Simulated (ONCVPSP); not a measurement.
Building the ONCV potential for Cl (Z = 17) (PBE, scalar-relativistic).

```
Element                 : chlorine (Cl)
Generator               : ONCVPSP 4.0.1
Type                    : optimised norm-conserving Vanderbilt (ONCV)
Functional              : PBE
Relativity              : scalar-relativistic
Frozen core             : [Ne]
Valence charge          : 7
Reference configuration : 3s2 3p5
Partial waves           : 3s: rc 1.00 bohr, ncon 5, nbas 10, qcut 7.1 1/bohr, local; 3p: rc 1.60 bohr, ncon 4, nbas 8, qcut 5.3 1/bohr, 2 projectors, debl 0.6 Ha
Local potential         : the s channel
Core correction         : Teter function, fcfact 2, rcfact 1.7
```

All-electron outer shells of the reference configuration (PBE, scalar-relativistic, ld1.x):

```csv
shell,level (eV),outermost node (bohr),outermost maximum (bohr)
2s,-252.70,0.12,0.36
2p,-191.63,–,0.30
3s,-20.69,0.55,1.29
3p,-8.59,0.53,1.43
```

Task: Does this generation succeed?

Result: No. ONCVPSP 4.0.1 stopped with "optimize: ERROR ps0norm > uunorm, code will stop": the continuity conditions at rc already need more norm inside rc than the all-electron wave has, so norm conservation cannot be met. It happened in the s channel.

Time and hardware: the ONCVPSP run behind this lasted 0.28 s of wall time on one thread (processor not recorded).
